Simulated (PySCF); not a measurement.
Bonds: Mo1-C2, Mo1-C12, Mo1-C14, Mo1-C16, Mo1-C18, Mo1-C20, C2-C3, C2-O4, O4-C5, C12-O13, C14-O15, C16-O17, C18-O19, C20-O21. C3 carries H6, H7, H8; C5 carries H9, H10, H11.

Single conformer, rapidly exchanging positions averaged, no solvent model, scalar relativity only through the core potential. PBE0-D3(BJ)/def2-SVP structure; PBE0/pcSseg-1 (def2-TZVP on Mo) with gauge-including orbitals; PySCF 2.14.

References, each an isolated molecule treated in the same way: 13C (σ = 184.41 ppm), 1H (σ = 31.27 ppm) vs TMS; 17O (σ = 334.56 ppm) vs H2O.

```csv
atoms,nucleus,count,δ (ppm)
H9/H10/H11,1H,3,?
C14/C16/C18/C20,13C,4,220.0
O15/O17/O19/O21,17O,4,424.1
C12,13C,1,?
C2,13C,1,364.3
O4,17O,1,410.7
C3,13C,1,?
C5,13C,1,66.9
H6/H7/H8,1H,3,2.99
O13,17O,1,454.7
```

Q: Fill in the missing shifts.

A: 
- C12: 227.3 ppm, carbon bonded to Mo, O
- C3: 50.8 ppm, carbon bonded to C, 3 H
- H9/H10/H11: 4.62 ppm, hydrogen on a carbon bonded to O

Mo is described by an effective core potential, so it has no shielding of its own here; spin–orbit effects on the atoms bonded to it, which can be large, are absent, and the values of these neighbours are rough. Shifts are as computed, not scaled to solution data. Of 1313 compounds with measured shifts, 239 miss one by over three times the rms of a fit or turn the order of signals round; such compounds aren't used in these exercises. Unscaled 17O shifts of doubly bonded oxygen tend to come out too high, by tens of ppm or more. Experimental scales use liquid or dissolved standards, which lie at an offset from isolated H2O (liquid H2O: subtract about 36 ppm).

Timing: the PBE0/pcSseg-1 Mo:def2-TZVP NMR shielding run behind this (21 atoms in its input) needed 78 s (wall time) on 2 threads of Intel Xeon 6975P-C, with a peak memory of 2.5 GiB. The host was shared with other jobs, which can slow a run.
